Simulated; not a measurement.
The gradient vanishes at this geometry of TiF3Cl (point group C2v).

```xyz
5

Ti    -0.0894     0.0000     0.0000
Cl     2.1468     0.0000     0.0000
F     -0.0999     1.7724     0.0000
F     -1.8575     0.0000     0.0000
F     -0.0999    -1.7724     0.0000
```
Charge 0, spin multiplicity 1.

Problem. Minimum or saddle, according to PBE0-D3(BJ)/def2-TZVP, restricted as run?

Solution. First-order saddle, 190i cm⁻¹. Vibrational wavenumbers (cm⁻¹): 190i, 74, 199, 236, 312, 400 (the lowest ones). The lowest imaginary mode moves mainly F3, F5, F4. Stepping along it and relaxing lowers the energy by 56.0 kcal/mol: the bonds are kept, in a shape that is tetrahedral (that point against this one: Cl–Ti 2.18 against 2.24 Å; sorted bond angles differing by up to 70°), and the point group is then C3v (minimum). The finite-difference Hessian keeps the D3 coordination weights fixed.
